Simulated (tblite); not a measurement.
Species: C7H8OSi.
Bonds: O1–C2 (double), C2–C3, C3–C4 (aromatic), C4–C5 (aromatic), C5–C6 (aromatic), C6–C7 (aromatic), C7–Si8, C7–C9 (aromatic), C3–C9 (aromatic). Hydrogens: H10 on C2; H11 on C4; H12 on C5; H13 on C6; H14, H15, H16 on Si8; H17 on C9.

Computed with GFN2-xTB (tblite), gas phase: L-BFGS steps from a force-field or distance-geometry start until the largest atomic force falls under 0.01 eV/Å.

Step 0: E = -675.1418 eV
```
atom  x, y, z in Å  |  force x, y, z in eV/Å
O1     -2.3500   -2.5326   -0.6760   -0.862   4.035   0.405
C2     -2.5117   -1.2789   -0.5228    1.478  -4.030  -0.204
C3     -1.3725   -0.3918   -0.2302   -0.878   0.304  -0.227
C4     -1.6351    0.9834   -0.0766    0.356  -0.251   0.156
C5     -0.6019    1.8601    0.2054   -0.630  -0.017  -0.220
C6      0.6838    1.3764    0.2954    0.425   0.787   0.248
C7      0.9622    0.0365    0.1345   -0.907  -0.563  -0.096
Si8     2.6859   -0.5583    0.2831    1.556  -0.926  -0.544
C9     -0.0677   -0.8707   -0.1289    0.001   0.295   0.028
H10    -3.5034   -0.8158   -0.5717    0.019  -0.077  -0.059
H11    -2.6349    1.3831   -0.1422   -0.119  -0.215  -0.074
H12    -0.8549    2.9040    0.3189    0.257   0.060   0.069
H13     1.5121    2.0602    0.5172   -0.378  -0.242  -0.113
H14     3.3879   -0.0232    1.4249    0.054   0.180   0.414
H15     3.4752   -0.1533   -0.9002   -0.166   0.014   0.089
H16     2.6776   -2.0303    0.3143   -0.020   0.163   0.074
H17     0.1403   -1.9366   -0.2551   -0.186   0.481   0.053
```

Question: Estimate the geometry and energy of step 1. (The exact step hangs on the optimiser's Hessian estimate; all steps are aligned on step 0, rigid shifts and turns removed.)

Answer: E = -675.2578 eV, largest force 4.721 eV/Å
```
atom  x, y, z in Å  |  force x, y, z in eV/Å
O1     -2.3623   -2.4750   -0.6702    0.281  -4.328  -0.616
C2     -2.4906   -1.3365   -0.5257   -0.473   4.641   0.724
C3     -1.3851   -0.3875   -0.2334    0.047  -0.064  -0.101
C4     -1.6300    0.9798   -0.0744   -0.434  -0.307  -0.005
C5     -0.6109    1.8598    0.2022    0.380   0.091  -0.029
C6      0.6899    1.3876    0.2990   -0.475  -0.122  -0.026
C7      0.9492    0.0285    0.1331    0.358   0.175   0.153
Si8     2.7081   -0.5715    0.2753    0.579  -0.359  -0.266
C9     -0.0677   -0.8664   -0.1285   -0.757   0.209  -0.084
H10    -3.5031   -0.8169   -0.5725    0.434  -0.256  -0.023
H11    -2.6366    1.3800   -0.1433    0.021  -0.265  -0.058
H12    -0.8512    2.9049    0.3199    0.149   0.087   0.051
H13     1.5067    2.0568    0.5156    0.010   0.071  -0.007
H14     3.3887   -0.0206    1.4308    0.019   0.109   0.293
H15     3.4728   -0.1531   -0.8990   -0.002   0.059  -0.113
H16     2.6773   -2.0280    0.3154    0.023  -0.107   0.069
H17     0.1376   -1.9297   -0.2543   -0.159   0.366   0.037
```

The energy changes by -0.1160 eV. The first-order estimate −F·Δx gives -0.6258 eV and the mean of the old and new forces, exact on a quadratic surface, -0.0507 eV. The step makes an angle of 0° with the force vector and moves no atom by more than 0.061 Å.

The cost below is that of the whole relaxation. Time: 0.16 s wall. Hardware: one thread, Intel Xeon Platinum 8488C (x86_64), no GPU, on a shared host.
